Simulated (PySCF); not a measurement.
# Computed vibrations of [No(H2O)]2+

[No(H2O)]2+ (singlet). PySCF 2.14.0, RKS PBE0, No Stuttgart RSC 1997 with ECP60, O def2-SVP, H def2-SVP; non-relativistic Hamiltonian with scalar-relativistic core potentials where named; density fitting; no spin-orbit coupling. Central differences of gradients.

```xyz
4

No    0.0000    0.0000   -0.1544
O     0.0000    0.0000    2.1532
H     0.7692    0.0000    2.7564
H    -0.7692    0.0000    2.7564
```

Run from Python with OMP_NUM_THREADS=2. Where DIIS fails, smearing, a level shift and second-order steps follow.
It took 56 s on 2 threads of Intel(R) Xeon(R) Platinum 8375C CPU @ 2.90GHz (Ice Lake) (shared host).

Task: What are the harmonic wavenumbers and infrared intensities?

Result: Modes are labelled in C2v; negative numbers are unstable modes, those under 60 cm⁻¹ near the noise; a finer grid moves soft modes by up to 10 cm⁻¹.
```tsv
cm⁻¹	km/mol	symmetry
360	9.2	a1
570	360.6	b1
573	84.1	b2
1668	107.5	a1
3707	327.3	a1
3755	338.7	b2
```

Task: Is this a minimum?

Result: Yes. Ideal gas at 298.15 K and 1 bar: S = 269.4 J/(mol K), Cp = 49.1 J/(mol K), H − H(0 K) = 11.8 kJ/mol (rigid rotor, harmonic modes, spin degeneracy alone).
